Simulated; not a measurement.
Minus the highest occupied eigenvalue as an estimate of the ionisation energy, Fe to Fe19+. The LB94 potential has the -1/r tail that LDA and GGA lack but no energy functional. Calculated with a radial shooting solver on a logarithmic mesh with Libxc functionals: non-relativistic Kohn-Sham, LB94 model potential, spin-polarised, spherical densities, point nucleus; open shells are filled with parallel spins first.

species  configuration     HOMO  -e(HOMO) (eV)  <r> (bohr)  IE, NIST (eV)       kind
Fe        [Ar] 3d6 4s2  4s down          8.254        2.96          7.902       exp.
Fe+       [Ar] 3d6 4s1    4s up         17.836        2.57         16.199       exp.
Fe2+          [Ar] 3d6  3d down         33.226        1.07          30.65       exp.
Fe3+          [Ar] 3d5    3d up         54.792       0.967          54.91       exp.
Fe4+          [Ar] 3d4    3d up         75.786       0.907           75.0  semi-emp.
Fe5+          [Ar] 3d3    3d up         98.821       0.857          98.99       exp.
Fe6+          [Ar] 3d2    3d up         123.73       0.814         124.97       exp.
Fe7+          [Ar] 3d1    3d up         150.40       0.777         151.06       exp.
Fe8+              [Ar]       3p         231.81       0.765          233.6  semi-emp.
Fe9+      [Ne] 3s2 3p5  3p down         260.49       0.748          262.1  semi-emp.
Fe10+     [Ne] 3s2 3p4  3p down         290.04       0.730          290.9  semi-emp.
Fe11+     [Ne] 3s2 3p3    3p up         325.00       0.718            331  semi-emp.
Fe12+     [Ne] 3s2 3p2    3p up         356.57       0.703            361  semi-emp.
Fe13+     [Ne] 3s2 3p1    3p up         388.94       0.688            392  semi-emp.
Fe14+         [Ne] 3s2       3s         454.35       0.685          456.2       exp.
Fe15+         [Ne] 3s1    3s up         489.27       0.675         489.31  semi-emp.
Fe16+             [Ne]       2p         1248.1       0.232           1263  semi-emp.
Fe17+     [He] 2s2 2p5  2p down         1342.7       0.228           1358  semi-emp.
Fe18+     [He] 2s2 2p4  2p down         1438.5       0.223           1460  semi-emp.
Fe19+     [He] 2s2 2p3    2p up         1561.5       0.219         1575.6       exp.

Reference values: NIST Atomic Spectra Database (exp. = measured, semi-emp. = semi-empirical, theory = theoretical value adopted there). Open shells are spherical and high-spin; term and fine-structure splittings are not resolved. For the highly charged ions the gap to NIST does not measure LB94 alone. Relativity, which these runs lack, binds the s electron of Fe15+ more strongly by about 2.1 eV (Dirac minus Schroedinger energy of a one-electron ion with the same level; inner penetration adds to it), while NIST minus -e(HOMO) is 0.039 eV. Steps in the NIST column where removal passes from j = l + 1/2 to j = l - 1/2 have no counterpart in these runs.

Cost: 20 timed runs behind this needed 0.06 to 3.6 s of wall time each (median 0.11 s), on one thread (processor not recorded).
